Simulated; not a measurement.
Calculated with an electronic-structure code (gas phase, PBE0-D4/def2-TZVP geometries, no zero-point term in ΔE). CBS: MP2 limit from def2 TZ/QZ plus the TZ coupled-cluster correction, frozen cores. This one scheme is used for every species. DFT in def2-TZVPP. B3LYP here is the variant with VWN-RPA as its local correlation; programs differ in this. For Ga outer-core shells are correlated without core-valence functions, which leaves a few kJ/mol of doubt a bond. Scalar relativity is left out up to krypton. Each species was taken in one conformer, which may not be the lowest.

Consider the formal exchange of groups at a Ga–N bond: `CC[N](C)[GaH][Cl]` + CH₄ → `[CH3][GaH][Cl]` + `CCNC`.

`CC[N](C)[GaH][Cl]`:

Z-matrix (Å, degrees):
```
C
C 1 1.521
H 1 1.093 2 110.7
H 1 1.093 2 110.4 3 -119.9
H 1 1.092 2 111.8 3 120.5
N 2 1.448 1 114.4 3 -59.1
H 2 1.095 1 108.9 3 62.7
H 2 1.101 1 109.2 3 178.3
Ga 6 1.807 2 121.0 1 111.5
C 6 1.442 2 115.1 1 -68.7
Cl 9 2.151 6 114.9 2 -179.8
H 9 1.548 6 124.5 2 0.7
H 10 1.091 6 110.3 2 -174.6
H 10 1.099 6 110.8 2 -55.0
H 10 1.097 6 112.5 2 65.4
```

CH₄:

```xyz
5

C     0.000    0.000    0.000
H     1.065    0.178   -0.146
H    -0.415    0.780    0.638
H    -0.144   -0.971    0.473
H    -0.506    0.013   -0.965
```

`[CH3][GaH][Cl]`:

Z-matrix (Å, degrees):
```
C
Ga 1 1.952
H 1 1.089 2 110.9
H 1 1.093 2 110.2 3 121.1
H 1 1.093 2 109.9 3 -120.7
Cl 2 2.160 1 116.2 3 2.5
H 2 1.560 1 130.1 3 -177.6
```

`CCNC`:

```xyz
13

C    -1.623    0.835   -0.365
C    -0.144    0.514   -0.373
N     0.173   -0.519    0.589
C     1.565   -0.902    0.573
H    -1.943    1.144    0.632
H    -1.853    1.637   -1.070
H    -2.216   -0.038   -0.654
H     0.430    1.408   -0.103
H     0.173    0.245   -1.398
H    -0.410   -1.330    0.415
H     1.734   -1.722    1.275
H     1.935   -1.214   -0.419
H     2.180   -0.058    0.900
```

```tsv
species	B3LYP-D4 energy (Eh)
`CC[N](C)[GaH][Cl]`	-2559.78066
CH₄	-40.54051
`[CH3][GaH][Cl]`	-2425.72938
`CCNC`	-174.56782
```

(1) Work out ΔE.

Largest T1 diagnostic among the species: 0.013.

Answers

(1) ΔE = (-2425.72938) + (-174.56782) − (-2559.78066) − (-40.54051) = 0.02397 Eh = +62.9 kJ/mol. CCSD(T)/CBS gives +63.0 kJ/mol.

The D4 term adds +12.7 kJ/mol with B3LYP and +7.2 kJ/mol with PBE0; it sums over pairs of atoms, weighted by their polarisabilities, and B3LYP, whose exchange is more repulsive, gets the larger term. In def2-TZVPP, CCSD(T) changes the Hartree–Fock value by +20.3 kJ/mol (the triples alone add +4.3 kJ/mol) and MP2 changes it by +24.3 kJ/mol.

Wall times of runs on species here (5 to 15 atoms): PBE0-D4/def2-TZVPP single point (4 runs), 0.25 to 11 s each on 2 to 4 threads, plus one NVIDIA H100 GPU for one of the runs; B3LYP-D4/def2-TZVPP single point (4 runs), 0.4 to 14 s each on 2 to 4 threads, plus one NVIDIA H100 GPU for one of the runs; PBE0-D4/def2-TZVP relaxation (4 runs), 0.85 to 52 s each on 2 to 4 threads, plus one NVIDIA H100 GPU for one of the runs; CCSD(T)/def2-TZVPP single point (4 runs), 0.55 s to 2 min each on 2 to 4 threads, plus one NVIDIA H100 GPU for one of the runs; PBE0-D4/def2-TZVP vibrational analysis (3 runs), 1.7 s to 2 min each on 2 to 4 threads. The processor was AMD EPYC 7R13 (where recorded). Some hosts and some GPUs were shared with other jobs. The program was a development build.
